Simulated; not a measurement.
All-electron atom: the aluminium ion Al4+ in [He] 2p5 3d2 (not the ground configuration).

Calculated with a radial shooting solver on a logarithmic mesh with Libxc functionals: Dirac Kohn-Sham, LDA (Slater exchange, Perdew-Wang correlation), spin-unpolarised, spherical densities, point nucleus; open shells fill j = l - 1/2 first.

Energy parts (hartree):
part                      energy
total                 -223.62197
kinetic                223.96849
electron-nucleus      -505.90457
Hartree                 72.16915
exchange-correlation   -13.85504

Orbitals (lengths in bohr, moments of r in powers of bohr):
| orbital | occ. | eigenvalue (hartree) | <r> |
|---|---|---|---|
| 1s1/2 | 2 | -60.30440 | 0.1203 |
| 2p1/2 | 2 | -6.50449 | 0.5255 |
| 2p3/2 | 3 | -6.48365 | 0.5271 |
| 3d3/2 | 2 | -1.42048 | 1.727 |
| 3d5/2 | 0 | -1.42012 | 1.728 |

The highest occupied level is 3d3/2 at -38.653 eV. The density falls to 0.001 e/bohr^3 at r = 3.26 bohr. Summed over all electrons, <r^2> = 8.726 bohr^2, which gives a Langevin (diamagnetic) susceptibility term of -6.91 x 10^-6 cm^3/mol.

The calculation behind this took 0.03 s on one thread (processor not recorded).
